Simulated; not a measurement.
Consider the substitution at a C–Ga bond: `[CH3][Ga]([F])[SiH3]` + `[SH][Al]([Cl])[Cl]` → `C[S][Al]([Cl])[Cl]` + `[F][GaH][SiH3]`.

Gas-phase electronic energies from the program, PBE0-D4/def2-TZVP geometries. CCSD(T)/CBS is the MP2 limit (def2-TZVPP, def2-QZVPP) plus CCSD(T) − MP2 in def2-TZVPP, frozen cores. DFT in def2-TZVPP. For Ga outer-core shells are correlated without core-valence functions, which leaves a few kJ/mol of doubt a bond. Scalar relativity is left out up to krypton. One conformer a species, not always the lowest.

`[CH3][Ga]([F])[SiH3]`:

Z-matrix (Å, degrees):
```
C
Ga 1 1.958
H 1 1.091 2 110.0
H 1 1.091 2 111.5 3 -121.9
H 1 1.094 2 109.5 3 119.0
F 2 1.772 1 112.9 3 -21.2
Si 2 2.409 1 134.0 3 158.8
H 7 1.489 2 110.1 1 46.4
H 7 1.485 2 111.9 1 167.8
H 7 1.490 2 109.3 1 -71.6
```

`[SH][Al]([Cl])[Cl]`:

Cartesian coordinates in Å:
```
S -1.031 -0.781 -1.134
Al 0.031 0.125 0.511
Cl -0.823 0.083 2.403
Cl 1.881 1.031 0.225
H -0.058 -0.459 -2.005
```

`C[S][Al]([Cl])[Cl]`:

Cartesian coordinates in Å:
```
C 0.588 -1.325 -0.133
S -0.498 -0.518 1.091
Al -0.742 1.464 0.299
Cl -1.894 2.838 1.351
Cl 0.138 2.039 -1.502
H 0.132 -2.275 -0.406
H 0.718 -0.717 -1.026
H 1.558 -1.506 0.327
```

`[F][GaH][SiH3]`:

```xyz
7

F    -0.500    0.018   -2.497
Ga    0.103    0.829   -1.048
Si   -0.029   -0.556    0.915
H     0.602    2.282   -1.345
H     0.832   -1.755    0.732
H     0.425    0.181    2.124
H    -1.433   -1.000    1.120
```

```
           level  ΔE (kJ/mol)
         PBE0-D4         56.8
         ωB97X-V         56.3
   CCSD/def2-SVP         61.4
CCSD(T)/def2-SVP         60.7
```

Q: What does CCSD(T)/CBS give? (An estimate is asked.)

A: The calculation gave: +62.7 kJ/mol. The listed levels differ from it by -5.9, -6.4, -1.3, -2.0 kJ/mol.

Largest T1 diagnostic among the species: 0.014.

In def2-TZVPP, CCSD(T) changes the Hartree–Fock value by +8.2 kJ/mol (the triples alone add −0.6 kJ/mol) and MP2 changes it by +9.9 kJ/mol. Leaving LDA and LC-ωPBE aside and taking each functional with its dispersion term where it has one, the values, not all of them listed here, spread over 8.6 kJ/mol, from revPBE-D4 to PBE-QIDH.

CCSD(T)/CBS has its own doubt, a few kJ/mol and more with outer-core shells, so smaller differences from it don't rank the levels.

Wall times of runs on species here (5 to 10 atoms): revPBE-D4/def2-TZVPP single point (4 runs), 1.1 to 8.6 s each; PBE-D4/def2-TZVPP single point (4 runs), 1.2 to 11 s each; CCSD(T)/def2-SVP single point (4 runs), 0.65 to 9 s each; wB97X-V/def2-TZVPP single point (4 runs), 4 to 26 s each; PBE0-D4/def2-TZVP relaxation (4 runs), 8.5 to 98 s each; PBE0-D4/def2-TZVP vibrational analysis (4 runs), 32 s to 4.3 min each. They ran on 4 threads of AMD EPYC or Arm Neoverse V2 (where recorded). Some hosts were shared, so the times are rough. The program was a development build.
